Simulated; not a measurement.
Reactions of `[NH2][Zn][SH]`.

Computed with an electronic-structure code on PBE0-D4/def2-TZVP structures; ΔE is electronic, products minus reactants. CCSD(T)/CBS is the MP2 limit (def2-TZVPP, def2-QZVPP) plus CCSD(T) − MP2 in def2-TZVPP, frozen cores. This one scheme is used for every species. DFT in def2-TZVPP. Elements past krypton have def2 core potentials. For Cd, Sn outer-core shells are correlated without core-valence functions, which leaves a few kJ/mol of doubt a bond. Scalar relativity is left out up to krypton. Each species was taken in one conformer, which may not be the lowest.

```json
{"reaction": "`[NH2][Zn][SH]` + `[F][SnH]([SH])[Cl]` → `[SH][Zn][SH]` + `[NH2][SnH]([F])[Cl]`", "HF/CBS(def2) (kJ/mol)": "-38", "ωB97X-V (kJ/mol)": "-26", "B2PLYP (kJ/mol)": "-24", "CCSD(T)/CBS(def2) (kJ/mol)": "-27"}
{"reaction": "`[NH2][Zn][SH]` + `C[O][Cd][Cl]` → `[SH][Zn][Cl]` + `C[O][Cd][NH2]`", "HF/CBS(def2) (kJ/mol)": "16", "ωB97X-V (kJ/mol)": "13", "B2PLYP (kJ/mol)": "11", "CCSD(T)/CBS(def2) (kJ/mol)": "10"}
{"reaction": "`[NH2][Zn][SH]` + `C[CH2][Cd][F]` → `C[CH2][Zn][NH2]` + `[F][Cd][SH]`", "HF/CBS(def2) (kJ/mol)": "13", "ωB97X-V (kJ/mol)": "17", "B2PLYP (kJ/mol)": "21", "CCSD(T)/CBS(def2) (kJ/mol)": "19"}
{"reaction": "`[NH2][Zn][SH]` + `CC` → `C[CH2][Zn][SH]` + NH₃", "HF/CBS(def2) (kJ/mol)": "56", "ωB97X-V (kJ/mol)": "44", "B2PLYP (kJ/mol)": "45", "CCSD(T)/CBS(def2) (kJ/mol)": "42"}
{"reaction": "`[NH2][Zn][SH]` + `[NH2][SnH2][CH2][SiH3]` → `[NH2][Zn][NH2]` + `[SiH3][CH2][SnH2][SH]`", "HF/CBS(def2) (kJ/mol)": "23", "ωB97X-V (kJ/mol)": "12", "B2PLYP (kJ/mol)": "11", "CCSD(T)/CBS(def2) (kJ/mol)": "11"}
```

Largest T1 diagnostic: 0.016, for `C[O][Cd][NH2]`.

Wall-clock times of runs on species here (4 to 13 atoms): PBE0-D4/def2-TZVPP single point (16 runs), 0.46 to 7.5 s each on 2 to 4 threads; MP2/def2-QZVPP single point (8 runs), 3.4 to 32 s each on 2 to 4 threads; PBE0-D4/def2-TZVP vibrational analysis (14 runs), 7.5 s to 7.7 min each on 2 to 4 threads; CCSD(T)/def2-QZVPP single point (2 runs), 10 s to 4.8 min each on 2 threads. They ran on various AMD EPYC and Arm Neoverse processors (where recorded). Some hosts were shared with other jobs. The program was a development build.
